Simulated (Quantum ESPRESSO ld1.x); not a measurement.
Species: Pa72+. Configuration: [Ar] 3d1 (the NIST ground configuration). Calculated with ld1.x of Quantum ESPRESSO 7.5: scalar-relativistic Kohn-Sham, LDA (Slater exchange, VWN5 correlation), spin-polarised, spherical densities, point nucleus; open shells are filled with parallel spins first.

Normalised radial functions P(r) = r R(r), r in bohr:

r,4s up,4p up
0.0007842,0.3080,0.0095
0.001115,0.3857,0.0167
0.001585,0.4747,0.0292
0.002236,0.5675,0.0505
0.00318,0.6559,0.0877
0.004522,0.7136,0.1506
0.006429,0.7008,0.2532
0.009142,0.5627,0.4114
0.013,0.2452,0.6326
0.01848,-0.2573,0.8899
0.02607,-0.8028,1.0750
0.03707,-1.0780,0.9810
0.05271,-0.6155,0.3472
0.07496,0.6139,-0.7635
0.1066,1.5101,-1.4820
0.1515,0.4957,-0.5504
0.2155,-1.7392,1.5611
0.304,-2.2118,2.2156
0.4322,-0.8725,0.9925
0.6146,-0.0994,0.1340
0.8738,-0.0022,0.0038

4s up (empty): eigenvalue -5469.2 eV, 3 radial nodes at r = 0.0156, 0.0639, 0.164 bohr, <r> = 0.270 bohr, 90 % of the charge inside 0.381 bohr. 4p up (empty): eigenvalue -5072.3 eV, 2 radial nodes at r = 0.0594, 0.167 bohr, <r> = 0.277 bohr, 90 % of the charge inside 0.395 bohr.

Timing: the run behind this took 0.68 s of wall time on one thread (processor not recorded).
